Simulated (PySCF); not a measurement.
The aim was a calculation of B2O2, charge +1, doublet, at a GFN2-xTB geometry (a state made from the parent by changing its charge; the spin is typed, not shown lowest) with PBE0/def2-SV(P) (PySCF).

Here is a job for PySCF.
```python
from pyscf import gto, scf, dft

mol = gto.M(
    atom='''
O    -0.00000000   -0.00000000   -2.00248556
B    -0.00000000   -0.00000000   -0.83812989
B     0.00000000    0.00000000    0.83812989
O     0.00000000    0.00000000    2.00248556
''',
    basis='def2-sv(p)',
    charge=1,
    spin=1,
    verbose=4,
)

mf = dft.UKS(mol)
mf.xc = 'pbbe0'
mf.kernel()
mf.analyze()
```

Output, abridged:

```
[INPUT] Symbol           X                Y                Z      unit          X                Y                Z       unit  Magmom
[INPUT]  1 O      0.000000000000   0.000000000000  -2.002485560000 AA    0.000000000000   0.000000000000  -3.784149276796 Bohr   0.0
[INPUT]  2 B      0.000000000000   0.000000000000  -0.838129890000 AA    0.000000000000   0.000000000000  -1.583835948912 Bohr   0.0
[INPUT]  3 B      0.000000000000   0.000000000000   0.838129890000 AA    0.000000000000   0.000000000000   1.583835948912 Bohr   0.0
[INPUT]  4 O      0.000000000000   0.000000000000   2.002485560000 AA    0.000000000000   0.000000000000   3.784149276796 Bohr   0.0

nuclear repulsion = 67.6101863457129
number of shells = 24
number of NR pGTOs = 96
number of NR cGTOs = 56
basis = def2-sv(p)
ecp = {}

******** <class 'pyscf.dft.uks.UKS'> ********
method = UKS
initial guess = minao
damping factor = 0
level_shift factor = 0
DIIS = <class 'pyscf.scf.diis.CDIIS'>
diis_start_cycle = 1
diis_space = 8
diis_damp = 0
SCF conv_tol = 1e-09
SCF conv_tol_grad = None
SCF max_cycles = 50
direct_scf = True
direct_scf_tol = 1e-13
number electrons alpha = 13  beta = 12
XC library pyscf.dft.libxc version 7.1.2
    S. Lehtola, C. Steigemann, M. J. T. Oliveira, and M. A. L. Marques,  SoftwareX 7, 1–5 (2018)
XC functionals = pbbe0
Traceback (most recent call last):
  File "input.py", line 18, in <module>
  File "<string>", line 2, in kernel
  File "site-packages/pyscf/scf/hf.py", line 2089, in scf
  File "site-packages/pyscf/dft/uks.py", line 184, in dump_flags
  File "site-packages/pyscf/dft/rks.py", line 367, in dump_flags
  File "site-packages/pyscf/dft/libxc.py", line 301, in xc_reference
  File "site-packages/pyscf/dft/libxc.py", line 1435, in _get_xc
  File "site-packages/pyscf/dft/libxc.py", line 1426, in _get_system_xc
  File "site-packages/pyscf/dft/libxc.py", line 1279, in __init__
  File "site-packages/pyscf/dft/libxc.py", line 686, in parse_xc
  File "site-packages/pyscf/dft/libxc.py", line 637, in parse_token
KeyError: "LibXCFunctional: name 'PBBE0' not found."
```

Question: Why isn't this the intended calculation, and what should change?

Answer: The functional is misspelt as pbbe0. The program stops before any SCF cycle: `KeyError: "LibXCFunctional: name 'PBBE0' not found."`. Mend: type pbe0.
```diff
 mf = dft.UKS(mol)
-mf.xc = 'pbbe0'
+mf.xc = 'pbe0'
 mf.kernel()
```
The mended run converges to -199.29223 Eh.
